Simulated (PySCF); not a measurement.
BrClF2Si. Atoms are numbered in the order given.

```xyz
5

F      1.3011     0.8172    -1.2879
Si     0.3942     0.5431     0.0000
F      1.3011     0.8172     1.2879
Cl    -1.1608     1.8348     0.0000
Br    -0.2630    -1.5287     0.0000
```

Coordinates come from a PBE0-D3(BJ)/def2-SVP optimisation. This is a generated structure with no PubChem entry under its InChIKey; it may be hypothetical.

Calculation: CAM-B3LYP/def2-TZVP in PySCF.

ESP charges are fitted to the potential on shells at 1.4 to 2.0 van der Waals radii. Atomic charges (e):

| atom | ESP fit | meta-Löwdin | IAO | Löwdin | Mulliken |
|---|---|---|---|---|---|
| F1 | -0.11 | -0.48 | -0.52 | 0.04 | -0.27 |
| Si2 | 0.21 | 1.41 | 1.52 | -0.66 | 0.82 |
| F3 | -0.11 | -0.48 | -0.52 | 0.04 | -0.27 |
| Cl4 | -0.01 | -0.24 | -0.28 | 0.31 | -0.15 |
| Br5 | 0.01 | -0.20 | -0.21 | 0.28 | -0.12 |

Computed Mayer and Wiberg (Löwdin basis) orders of the bonds:
| bond | Mayer | Wiberg |
|---|---|---|
| F1–Si2 | 1.15 | 1.74 |
| Si2–F3 | 1.15 | 1.74 |
| Si2–Cl4 | 1.27 | 1.91 |
| Si2–Br5 | 1.27 | 1.86 |
